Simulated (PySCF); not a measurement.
PySCF (NMR shieldings with GIAOs, density fitting), isolated neutral molecules in closed-shell states, PBE0-D3(BJ)/def2-SVP geometries kept fixed through all settings. All basis functions are spherical. Magnitudes of the dipole are compared, for one conformer each. Basis functions per molecule: 194–259 in 6-311+G(2d,p), 216–291 in def2-TZVP.

Dipole moment (D):

```tsv
molecule	PBE0/6-311+G(2d,p)	PBE0/def2-TZVP
FC(F)(F)C#CB(Cl)Cl	0.98	0.90
Cl[Si@H]1C=CC=CO1	2.19	2.11
O=C=C(Cl)/C=C/[SiH3]	0.31	0.35
C=C([SiH2]F)SC	2.32	2.26
O=C1[SiH2]CC=C1Cl	4.51	?
C=C([SiH3])C(Cl)=C=O	1.13	1.05
FC(F)C#C[SiH3]	2.06	1.94
```

Predict the missing value of `O=C1[SiH2]CC=C1Cl` from the other molecules.

The basis change moves the other 6 molecules by -0.06 D on average (standard deviation 0.05), which puts `O=C1[SiH2]CC=C1Cl` at 4.51 − 0.06 = 4.45 D. A straight line through the pairs, y = 0.955x + 0.00, gives 4.31 D. The run gave 4.38 D: the mean change misses by 0.07, the line by 0.07 D.

Which of the two rules would one have trusted beforehand?

Leaving out each listed molecule in turn and predicting it from the rest, the mean change misses by 0.043 D on average and the line by 0.058; so the mean change, and for `O=C1[SiH2]CC=C1Cl` it wasn't the closer one.

How even is the effect, and which conclusions about the order would change?

Among the 6 molecules with both values given it runs from -0.12 D for `FC(F)C#C[SiH3]` to +0.04 D for `O=C=C(Cl)/C=C/[SiH3]`; `O=C1[SiH2]CC=C1Cl` moves by -0.13 D, outside this range. The change is not of one sign for all. No pair among the 6 changes order.

The figures describe these molecules alone; neither level is taken as the truth.

Wall-clock times with 9 to 13 atoms in the input: PBE0/6-311+G(2d,p) NMR shielding (7 runs), 18 to 56 s each; PBE0/def2-TZVP NMR shielding (7 runs), 23 to 53 s each. They ran on one thread of various Arm Neoverse and Intel Xeon processors. Each time covers all that its run computed. The hosts were shared, so the times are rough.
